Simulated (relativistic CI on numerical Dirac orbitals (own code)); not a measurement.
## Inner-shell lines of Ru XXII

Computed by Dirac-Coulomb-Breit CI, orbitals from a KLI potential per configuration, QED by a radiative potential, valence Slater integrals scaled by 0.9 (own radial code, finite nucleus).

Configuration list (outside the closed core 1s2 2p6 3s2 3p6): 2s2.3d5, 2s.3d5.4p. Levels of other configurations are missing.

The table holds the strongest lines. The upper levels have an inner-shell vacancy. Auger decay, open to those above the ionisation limit, is not computed, and radiative decays to configurations outside the model are missing too. Absolute energies can be off by a few tenths of a per cent, so close lines can change order. LS names give the leading component, which can be well under half, for lower levels too. Brackets number the levels in order of energy.

```
E (eV)                     Upper                 Lower   A (s⁻¹)  gA (s⁻¹)
3445.8   2s.3d5.4p 6G°_13/2 [53]   2s2.3d5 4G_11/2 [4]  4.62e+12  6.46e+13
3449.9  2s.3d5.4p 2K°_15/2 [108]  2s2.3d5 2I_13/2 [14]  5.68e+12  9.08e+13
3450.9    2s.3d5.4p 6P°_7/2 [41]    2s2.3d5 6S_5/2 [1]  7.72e+12  6.18e+13
3451.7    2s.3d5.4p 6P°_5/2 [42]    2s2.3d5 6S_5/2 [1]  9.48e+12  5.69e+13
3454.3   2s.3d5.4p 4H°_13/2 [88]   2s2.3d5 4G_11/2 [4]  6.03e+12  8.44e+13
3454.6  2s.3d5.4p 4H°_13/2 [236]  2s2.3d5 2H_11/2 [25]  3.73e+12  5.22e+13
3455.9    2s.3d5.4p 4H°_7/2 [84]    2s2.3d5 4G_5/2 [2]  7.50e+12  6.00e+13
3456.8   2s.3d5.4p 4G°_9/2 [116]    2s2.3d5 4G_9/2 [5]  5.64e+12  5.64e+13
3457.7  2s.3d5.4p 4I°_15/2 [186]  2s2.3d5 2I_13/2 [14]  3.85e+12  6.17e+13
3458.3  2s.3d5.4p 2K°_13/2 [177]  2s2.3d5 2I_11/2 [11]  1.05e+13  1.46e+14
3459.2  2s.3d5.4p 2H°_11/2 [189]  2s2.3d5 2I_11/2 [11]  5.05e+12  6.06e+13
3459.3  2s.3d5.4p 2H°_11/2 [210]  2s2.3d5 2I_13/2 [14]  7.49e+12  8.99e+13
3459.3  2s.3d5.4p 2I°_13/2 [211]  2s2.3d5 2I_13/2 [14]  1.01e+13  1.41e+14
3459.8  2s.3d5.4p 4G°_11/2 [390]   2s2.3d5 2G_9/2 [32]  6.32e+12  7.59e+13
3459.8  2s.3d5.4p 2I°_11/2 [198]  2s2.3d5 2I_11/2 [11]  5.02e+12  6.03e+13
3460.6   2s.3d5.4p 2F°_5/2 [445]   2s2.3d5 2D_3/2 [37]  8.77e+12  5.26e+13
3461.1  2s.3d5.4p 2I°_13/2 [324]  2s2.3d5 2H_11/2 [25]  3.87e+12  5.42e+13
3461.6  2s.3d5.4p 2H°_11/2 [330]  2s2.3d5 2H_11/2 [25]  5.05e+12  6.06e+13
3462.7  2s.3d5.4p 4I°_15/2 [247]  2s2.3d5 2I_13/2 [14]  5.33e+12  8.53e+13
3465.5  2s.3d5.4p 2I°_13/2 [362]  2s2.3d5 2H_11/2 [25]  4.56e+12  6.39e+13
```

The run behind this needed 0.62 s of wall time on one thread (processor not recorded).
